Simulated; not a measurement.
Input:

```yaml
crystal:
  periodic: [false, false, false]
  atoms:
    - { symbol: B, position_ang: [0.0, 0.0, 0.0] }
    - { symbol: Cl, position_ang: [0.0, 0.0, 2.21] }
    - { symbol: O, position_ang: [1.2211, 0.0, -0.705] }
    - { symbol: H, position_ang: [1.5209, -0.9519, -0.8599] }
    - { symbol: F, position_ang: [-1.1431, 0.0, -0.66] }
    - { symbol: H, position_ang: [0.0668, 1.4124, 0.4698] }
    - { symbol: H, position_ang: [0.0595, 1.2578, 1.3665] }
basis:
  gaussian: { orbitals: def2-SVP }
hamiltonian:
  xc: pbe
relax:
  f_tol: 0.15
  max_steps: 25
  restrain:
    - { distance: [0, 5], at: 2.39, k: 30.0 }
    - { distance: [6, 1], at: 2.57, k: 30.0 }
    - { distance: [0, 1], at: 1.86, k: 30.0 }
    - { distance: [6, 5], at: 0.66, k: 30.0 }
```

Command:

```bash
$ dft run input.yaml --threads 1 --pin off --max-ram 2048MiB --backend cpu --events-out ev --progress --plain --runs-dir out
```

Hardware: 1 thread of Arm Neoverse V1 (shared host).

Roughly how long does this run take, and how much memory?

35 s, with a peak of 0.14 GiB, for 14 ionic steps.
